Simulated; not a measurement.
[W(PH2)(CO)5]- (C₅H₂O₅PW⁻) was relaxed with PBE-D4 (def2-SVP) in these states: charge -1 singlet, charge -1 triplet, neutral doublet. The geometries follow in no particular order.

In the def2 sets W takes a core potential; there is no spin–orbit coupling.

A:

Cartesian coordinates in Å:
```
W 0.0079 0.1053 0.3289
P -0.2019 -1.9468 -1.1667
H -1.2693 -1.9854 -2.1413
H 0.8539 -2.2206 -2.1159
C 0.2108 2.0042 0.9863
O 0.3331 3.1389 1.2856
C -2.0463 0.2293 0.2985
O -3.2202 0.3084 0.2752
C 2.0408 -0.2155 0.3309
O 3.2045 -0.3904 0.3261
C 0.1396 1.1963 -1.4594
O 0.2279 1.9479 -2.3614
C -0.1075 -0.8219 2.1806
O -0.1733 -1.3497 3.2327
```

B:

```xyz
14

W     0.206    0.155    0.155
P    -1.270   -0.238   -1.815
H    -1.119   -1.417   -2.616
H    -2.694   -0.278   -1.664
C     1.303    0.238    1.871
O     1.913    0.256    2.860
C     1.676   -0.920   -0.818
O     2.487   -1.527   -1.384
C    -1.335    1.237    1.004
O    -2.214    1.841    1.461
C    -0.605   -1.607    0.900
O    -1.045   -2.587    1.331
C     1.090    1.930   -0.484
O     1.606    2.917   -0.801
```

C:

| atom | x (Å) | y (Å) | z (Å) |
| --- | --- | --- | --- |
| W1 | 0.007 | -0.363 | 0.147 |
| P2 | 0.762 | 2.202 | -0.237 |
| H3 | 0.707 | 2.243 | -1.686 |
| H4 | -0.537 | 2.839 | -0.149 |
| C5 | -0.588 | -2.257 | 0.399 |
| O6 | -0.955 | -3.369 | 0.535 |
| C7 | 1.296 | -0.824 | -1.384 |
| O8 | 2.043 | -1.042 | -2.258 |
| C9 | -1.188 | 0.363 | 1.650 |
| O10 | -1.852 | 0.818 | 2.500 |
| C11 | -1.444 | 0.118 | -1.229 |
| O12 | -2.246 | 0.446 | -2.014 |
| C13 | 1.553 | -0.549 | 1.484 |
| O14 | 2.442 | -0.625 | 2.241 |

Judge from the bond lengths which geometry belongs to which state (an estimate).

A is the charge -1 triplet (W1–P2 2.548 Å, W1–C11 2.099 Å, W1–C5 2.020 Å); B is the neutral doublet (W1–P2 2.493 Å, W1–C11 2.078 Å, W1–C5 2.038 Å); C is the charge -1 singlet (W1–P2 2.701 Å, W1–C11 2.056 Å, W1–C5 2.001 Å).

At PBE-D4/def2-SVP the highest occupied level of the charge -1 triplet lies above zero (up to 1.43 eV). The electron is either unbound and held by the finite basis, or the level is raised by self-interaction error.

Cost: 3 timed runs behind this (PBE-D4/def2-SVP relaxation; inputs of 14 atoms) needed 20 to 61 s of wall time each, on 4 threads of Arm Neoverse V1. Launch command: `dft run in.yaml --threads 4 --pin off --events-out ev --progress --plain --max-ram 6963MiB`. The hosts were shared, and the program was a development build.
